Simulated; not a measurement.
A structure relaxed at r2SCAN-D4/def2-SVP, charge 0, singlet:

Cartesian coordinates in Å:
```
Ga 0.183 -1.022 0.997
C -1.101 -2.393 1.647
C -1.352 -2.315 3.158
C 1.923 -0.744 1.916
C 2.698 -2.044 2.162
N 0.429 -1.161 -1.021
C -0.518 -2.085 -1.652
C 1.792 -1.480 -1.450
Ga -0.087 0.801 -1.258
C -1.635 0.964 -2.497
C -2.199 2.383 -2.639
C 1.589 1.861 -1.413
C 1.405 3.379 -1.529
N -0.717 0.784 0.688
C -0.182 1.866 1.517
C -2.174 0.724 0.832
H -2.058 -2.327 1.099
H -0.686 -3.387 1.390
H -2.028 -3.110 3.519
H -0.413 -2.406 3.731
H -1.807 -1.353 3.449
H 1.708 -0.251 2.884
H 2.550 -0.024 1.358
H 2.097 -2.773 2.732
H 2.980 -2.538 1.216
H 3.632 -1.883 2.729
H -0.483 -2.010 -2.755
H -1.547 -1.863 -1.333
H -0.300 -3.135 -1.377
H 1.910 -1.364 -2.545
H 2.517 -0.815 -0.958
H 2.059 -2.524 -1.198
H -1.310 0.593 -3.488
H -2.436 0.272 -2.179
H -1.444 3.085 -3.028
H -3.063 2.427 -3.326
H -2.540 2.790 -1.672
H 2.131 1.486 -2.302
H 2.248 1.625 -0.556
H 0.876 3.799 -0.657
H 2.366 3.916 -1.610
H 0.812 3.648 -2.419
H -0.620 2.843 1.236
H 0.910 1.936 1.403
H -0.402 1.702 2.590
H -2.470 0.533 1.881
H -2.593 -0.084 0.214
H -2.651 1.671 0.516
```

(1) Give its formula, name or SMILES.

(2) Summarise the bond lengths by kind (pairs closer than 1.2 times the sum of covalent radii, bridged metal pairs left out).

Answers

(1) (Et2Ga-mu-NMe2)2 (C12H32Ga2N2).

(2) 4 × C–C 1.53 Å; 4 × C–N 1.46 to 1.47 Å; 4 × C–Ga 1.99 Å; 4 × Ga–N 2.04 to 2.05 Å; 32 × C–H 1.10 to 1.11 Å.

Single mean-field runs in def2-SVP are fitted with def2-universal-jkfit.

Run time: the r2SCAN-D4/def2-SVP relaxation behind this (48 atoms in its input) took 29 s of wall time on one NVIDIA H100 GPU, with 2 threads of AMD EPYC 7R13. Launch command: `dft run in.yaml --threads 2 --pin off --events-out ev --progress --plain --max-ram 32768MiB --backend cuda --devices 0, --max-vram 18GiB`. The host and GPU were shared, and the program was a development build.
